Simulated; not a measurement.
C2H7FSSi (`C[SiH2]C(F)S`) at its PBE0-D4/def2-TZVP geometry, where that method's forces vanish. The species carries charge 0 and has multiplicity 1.

```xyz
12

C    -1.5305   -0.4616    0.1898
Si    0.0905    0.0682    0.9468
C     1.2965    0.6778   -0.3944
F     0.8132    1.8643   -0.9438
S     1.6516   -0.5413   -1.6563
H    -1.9299    0.3277   -0.4513
H    -1.4290   -1.3746   -0.4003
H    -2.2616   -0.6577    0.9777
H    -0.1242    1.1965    1.8923
H     0.7584   -1.0489    1.6642
H     2.2756    0.8991    0.0443
H     0.3895   -0.9496   -1.8689
```

(1) What forces (eV/Å) does r2SCAN-D4/def2-TZVPP give on these atoms? (An estimate is asked.)

## Answers

(1) The calculation gave: 
```
C1   0.009  0.000  0.004
Si2 -0.009 -0.007  0.043
C3   0.111 -0.243  0.296
F4  -0.160  0.367 -0.153
S5   0.078 -0.131 -0.142
H6  -0.003 -0.021  0.006
H7  -0.015  0.021  0.009
H8   0.005  0.003 -0.025
H9   0.004 -0.015 -0.016
H10 -0.013  0.020 -0.006
H11  0.019  0.008 -0.016
H12 -0.025 -0.003  0.000
```

Wall-clock times of runs on this molecule (12 atoms): PBE0-D4/def2-TZVPP single point, 2.1 s; PBE0-D4/def2-TZVP vibrational analysis, 3.7 min. They ran on 4 threads of Intel Xeon Platinum 8559C (where recorded). Some hosts were shared, so the times are rough. The program was a development build.
